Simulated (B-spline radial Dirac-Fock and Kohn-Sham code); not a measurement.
**Muonic X-ray lines of ²²⁷Th**

Nucleus: ²²⁷Th, Fermi distribution (skin thickness 2.3 fm), rms radius 5.7404 fm (measured, Angeli and Marinova 2013).

Input file task.json (cfg lists n, l and occupation; rrms is the nuclear radius in fm):

```json
{"items": [{
  "Z": 90,
  "q": 0,
  "cfg": [[1, 0, 2], [2, 0, 2], [2, 1, 6], [3, 0, 2], [3, 1, 6], [3, 2, 10], [4, 0, 2], [4, 1, 6], [4, 2, 10], [4, 3, 14], [5, 0, 2], [5, 1, 6], [5, 2, 10], [6, 0, 2], [6, 1, 6], [6, 2, 2], [7, 0, 2]],
  "A": 227,
  "rrms": 5.7404,
  "do": "muonic",
  "nuclei": [[227, 227.027703, 5.7404, "measured", "fermi"]]
}]}
```

Launch: `python xray2_run.py task.json out`

These are calculated numbers from a B-spline atomic structure program; the model is the Dirac equation of a negative muon with reduced mass in the field of a spherical finite nucleus, with the Uehling potential to all orders; nuclear polarisation, deformation, hyperfine structure, self-energy, higher-order vacuum polarisation, relativistic recoil and electron screening are left out. For strongly deformed nuclei the low levels mix with nuclear rotations, which this model lacks.

```tsv
transition	energy (keV)	point nucleus, no QED (keV)
2p3/2 → 1s1/2	6385	20110
2p1/2 → 1s1/2	6163	19260
3p3/2 → 1s1/2	9382	23340
3d5/2 → 2p3/2	2924	3295
3d3/2 → 2p1/2	3085	4078
4f7/2 → 3d5/2	1133	1128
4f5/2 → 3d3/2	1180	1181
5g9/2 → 4f7/2	520.9	518.2
6h11/2 → 5g9/2	281.5	280.4
```

The 2p fine-structure splitting is 221.9 keV, and 2s lies 1532 keV above 2p1/2.
